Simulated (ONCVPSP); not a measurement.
## Building the ONCV potential for astatine (At) (PBEsol, scalar-relativistic).

* Element: At
* Generator: ONCVPSP 4.0.1
* Type: optimised norm-conserving Vanderbilt (ONCV)
* Functional: PBEsol
* Relativity: scalar-relativistic
* Frozen core: [Xe] 4f14
* Valence charge: 17
* Reference configuration: 5d10 6s1.75 6p5.25
* Partial waves: 6s: rc 1.20 bohr, ncon 3, nbas 8, qcut 2.8 1/bohr, 2 projectors, debl 1.2 Ha; 6p: rc 1.75 bohr, ncon 4, nbas 8, qcut 3.8 1/bohr, 2 projectors, debl 0.7 Ha; 5d: rc 1.20 bohr, ncon 4, nbas 8, qcut 6.7 1/bohr, 1 projector
* Local potential: polynomial inside 0.95 bohr (lpopt 5, dvloc0 4 Ha)
* Core correction: none

Poles of the logarithmic derivatives, all-electron (AE) and pseudo (PS). s: poles at no energy (AE) and no energy (PS) Ha. p: poles at 4.1 (AE) and 4.3 (PS) Ha. d: poles at 1.9 (AE) and 1.8 (PS) Ha. Test radii: s 1.22, p 1.77, d 1.22 bohr.

- Cutoffs needed: 172 Ha and 262 Ha (the cutoffs (Ha) at which the residual kinetic energy of the hardest occupied pseudo-wave falls to 1 and 0.1 mHa per electron)
- Ghost test: ghosts flagged at negative energy: s at -775.5 eV, s at -178.2 eV, p at -94.6 eV; GHOST(+) flagged for s at 428.3 eV, p at 497.0 eV; a true bound ghost makes a file unfit for plane-wave use
- Largest excitation error: -193 meV (all-electron minus pseudo) for 5d9 6s2 6p6, out of 4 test configurations

The ONCVPSP run behind this took 4.9 s (wall time) on one thread (processor not recorded).
